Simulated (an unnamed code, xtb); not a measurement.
## Isomers of C2H8GeOSi in order of energy

4 gas-phase structures of C2H8GeOSi, from a drawn sample of its isomers (lower ones may exist). Each was relaxed with GFN2-xTB; where two conformers were screened, the lower at r2SCAN-D4/def2-SVP is listed:

A. `C=[CH][Ge@@H]([OH])[SiH3]`, a singlet
B. `C=C[Si@@H](O)[GeH3]`, a singlet
C. `C=[CH][GeH2][SiH2]O`, a singlet
D. `C=C[SiH2][GeH2][OH]`, a singlet

Task: Make a reasoned guess at their ranking by r2SCAN-D4/def2-SVP single-point energy.

Result: Calculated order at r2SCAN-D4/def2-SVP: B (0.0), C (6.3), D (14.7), A (15.9) kcal/mol.

Energies above the lowest of each column, in kcal/mol; the last columns are at B3LYP-D3(BJ)/def2-SVP geometries:

```
structure  GFN2-xTB  HF/STO-3G  r2SCAN-D4/def2-SVP  B3LYP-D3(BJ)/def2-SVP  CCSD(T)/def2-SVP + ΔMP2/def2-TZVPP
        B       1.6        0.0                 0.0                    0.0                                 0.0
        C       0.0        5.7                 6.3                    6.0                                 5.1
        D      13.1        7.3                14.7                   13.6                                16.3
        A      13.0        8.3                15.9                   16.3                                17.0
```

CCSD(T)/def2-SVP + ΔMP2/def2-TZVPP puts B lowest; GFN2-xTB picks C. Flexible structures stand in one conformer each, not always the lowest. The ΔMP2 step shifts differences by up to 3.5 kcal/mol, which makes them less sure. ΔMP2 is the change of the MP2 energy from the smaller to the larger basis.

Over these structures GFN2-xTB departs from r2SCAN-D4/def2-SVP by 2.3 kcal/mol on average once a common shift is removed. The r2SCAN-D4/def2-SVP energy: about 3.3 s on a shared host (unnamed code, xtb 6.7.1).

Hardware used for the timed runs behind this: 2 threads of Arm Neoverse V1. The machines were shared, and the unnamed code was a development build.
